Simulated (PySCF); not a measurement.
Gas-phase reaction: 2 CH3I + C6H6 ⇌ I2 + 2 C4H6 (cyclic)

Method: PySCF energies (xtb for GFN2) plus ideal-gas RRHO corrections (1 bar). † marks an energy on the PBE0/def2-TZVP geometry and frequencies; other levels use their own. MP2 freezes the core. All species are closed-shell singlets. I: scalar-relativistic def2 core potential, no spin-orbit coupling. MP2 isn't extrapolated to the basis-set limit.

```csv
level,"ΔH°(298 K), kJ"
GFN2-xTB,154
MP2/def2-SVP†,…
PBE0/def2-TZVP,271
r2SCAN/def2-TZVP†,…
ωB97M-V/def2-TZVP†,274
ωB97X-V/def2-TZVP†,…
```

Problem. Some entries are withheld; supply them.

Solution. 
- MP2/def2-SVP†, ΔH°(298 K), kJ: 291
- r2SCAN/def2-TZVP†, ΔH°(298 K), kJ: 300
- ωB97X-V/def2-TZVP†, ΔH°(298 K), kJ: 268
